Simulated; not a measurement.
Reactions of Cl$_{2}$GeH$_{4}$Sn, SMILES `[Cl][SnH]([Cl])[GeH3]`.

Program: an electronic-structure code. Geometries: PBE0-D4/def2-TZVP. ΔE: electronic, gas phase. CCSD(T)/CBS adds triple-zeta CCSD(T) − MP2 to the extrapolated MP2 energy (def2 sets, frozen cores). This one scheme is used for every species, atoms too. For atomizations the MP2-based limit and the directly extrapolated one differ by several kJ/mol either way, and by 10 to 25 for some Ge, Se and Sn compounds, so smaller differences from it don't rank the levels. DFT in def2-TZVPP. No spin–orbit coupling; open shells (•) take unrestricted orbitals. Spin–orbit coupling would lower the free atoms: a little for Cl; clearly for Ge; strongly for Sn. def2 core potentials past Kr. Bonds to Ge, Se, Sn are less sure, by a few kJ/mol each and by 10 to 20 or more in all where they break to atoms, as the def2 sets lack core-valence functions. Scalar relativity is left out up to krypton. One conformer a species, not always the lowest.

```csv
reaction,ωB97M-V (kJ/mol),MP2/CBS(def2) (kJ/mol),HF/CBS(def2) (kJ/mol),CCSD(T)/CBS(def2) (kJ/mol)
`[Cl][SnH]([Cl])[GeH3]` → `[Cl][SnH2][Cl]` + `[GeH2]`,214,248,188,228
`[Cl][SnH]([Cl])[GeH3]` + H–F → `[F][SnH]([Cl])[GeH3]` + HCl,33,46,32,39
`[Cl][SnH]([Cl])[GeH3]` + H₂O → `[OH][SnH]([Cl])[Cl]` + GeH₄,26,34,15,31
`[Cl][SnH]([Cl])[GeH3]` + `C#C[SiH2]F` → `F[SiH2]C#[C][GeH3]` + `[Cl][SnH2][Cl]`,37,42,26,40
`[Cl][SnH]([Cl])[GeH3]` + `OCF` → `O[CH](F)[GeH3]` + `[Cl][SnH2][Cl]`,89,102,95,96
`[Cl][SnH]([Cl])[GeH3]` + `O[SiH](O)F` → `O[SiH](F)[O][GeH3]` + `[Cl][SnH2][Cl]`,15,24,-10,20
`[Cl][SnH]([Cl])[GeH3]` + `C[SeH]` → `C[Se][SnH]([Cl])[Cl]` + GeH₄,-31,-40,-31,-36
`[Cl][SnH]([Cl])[GeH3]` → 2 Cl• + Ge• + 4 H• + Sn•,2027,2055,1478,2063
`[Cl][SnH]([Cl])[GeH3]` + `CN[SiH2]O` → `C[N]([GeH3])[SiH2]O` + `[Cl][SnH2][Cl]`,47,50,43,48
`[Cl][SnH]([Cl])[GeH3]` + H–F → `[F][SnH]([Cl])[Cl]` + GeH₄,-1,14,-21,7
```

Largest T1 diagnostic: 0.013, for `[F][SnH]([Cl])[GeH3]`.

Wall times of runs on species here (2 to 14 atoms): PBE0-D4/def2-TZVPP single point (20 runs), 0.15 to 9.5 s each on 2 to 4 threads, plus one NVIDIA H100 GPU for one of the runs; PBE0-D4/def2-TZVP vibrational analysis (18 runs), 0.8 s to 9 min each on 2 to 4 threads, plus one NVIDIA H100 GPU for one of the runs. They ran on various AMD EPYC, Arm Neoverse and Intel Xeon processors (where recorded). Some hosts and some GPUs were shared, and the program was a development build.
